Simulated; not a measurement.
Consider the ligand exchange at the Si–Br bond: `C[Si](O)(O)Br` + `BO` → `BO[Si](C)(O)O` + HBr.

Computed with an electronic-structure code on PBE0-D4/def2-TZVP structures; ΔE is electronic, products minus reactants. CBS: MP2 limit from def2 TZ/QZ plus the TZ coupled-cluster correction, frozen cores. This one scheme is used for every species. DFT in def2-TZVPP. B3LYP here is the variant with VWN-RPA as its local correlation; programs differ in this. For Br outer-core shells are correlated without core-valence functions, which leaves a few kJ/mol of doubt a bond. Scalar relativity is left out up to krypton. Each species was taken in one conformer, which may not be the lowest.

`C[Si](O)(O)Br`:

```xyz
10

C     0.478    0.485    1.252
Si   -0.199   -0.076   -0.365
O     0.758   -1.145   -1.149
O    -1.648   -0.757   -0.076
Br   -0.422    1.686   -1.737
H     1.436    0.989    1.116
H     0.626   -0.378    1.906
H    -0.213    1.176    1.738
H     1.290   -0.814   -1.874
H    -2.106   -1.167   -0.812
```

`BO`:

```xyz
5

B     0.330   -0.202   -0.165
O    -0.379    0.863    0.257
H     1.417    0.016   -0.614
H    -0.126   -1.311   -0.086
H    -1.243    0.634    0.608
```

`BO[Si](C)(O)O`:

Cartesian coordinates in Å:
```
B 1.915 -1.237 -0.052
O 1.130 -0.445 0.700
Si -0.363 0.223 0.479
C -0.677 0.716 -1.270
O -1.373 -0.948 1.019
O -0.452 1.584 1.379
H 1.580 -1.548 -1.166
H 2.955 -1.612 0.414
H -1.672 1.156 -1.373
H -0.617 -0.149 -1.934
H 0.052 1.458 -1.601
H -2.301 -0.727 1.109
H -0.177 1.529 2.296
```

HBr:

Z-matrix (Å, degrees):
```
Br
H 1 1.420
```

| level | ΔE (kJ/mol) | difference from CCSD(T)/CBS |
| --- | --- | --- |
| PBE0-D4 | 8.5 | 8.2 |
| ωB97X-V | 0.6 | 0.3 |
| ωB97M-V | 1.4 | 1.1 |
| B2PLYP | -1.6 | -1.9 |
| PBE | 12.8 | 12.5 |
| r2SCAN | 3.7 | 3.4 |
| PBE0 | 9.2 | 8.9 |
| B3LYP | -1.5 | -1.8 |
| MP2/def2-TZVPP | 1.9 | 1.6 |
| MP2/CBS(def2) | 7.0 | 6.7 |
| CCSD(T)/CBS | 0.3 | 0 |

Largest T1 diagnostic among the species: 0.014.

In def2-TZVPP, CCSD(T) changes the Hartree–Fock value by +6.6 kJ/mol (the triples alone add +2.1 kJ/mol) and MP2 changes it by +13.3 kJ/mol. From PBE to PBE0 (25 % exact exchange), in def2-TZVPP and without D4, ΔE moves by −3.7 kJ/mol.

CCSD(T)/CBS has its own doubt, a few kJ/mol and more with outer-core shells, so smaller differences from it don't rank the levels.

Wall-clock times of runs on species here (2 to 13 atoms): PBE0-D4/def2-TZVPP single point (4 runs), 0.5 to 5.5 s each on 2 threads, plus one NVIDIA H100 GPU for one of the runs; B97M-V/def2-TZVPP single point (3 runs), 1.4 to 13 s each on 2 threads; CCSD(T)/def2-TZVPP single point (4 runs), 0.89 to 9 s each on 2 threads, plus one NVIDIA H100 GPU for 2 of the runs; PBE0-D4/def2-TZVP relaxation (4 runs), 2.5 to 49 s each on 2 threads, plus one NVIDIA H100 GPU for 2 of the runs. The processor was AMD EPYC 7R13 (where recorded). Some hosts and some GPUs were shared, so the times are rough. The program was a development build.
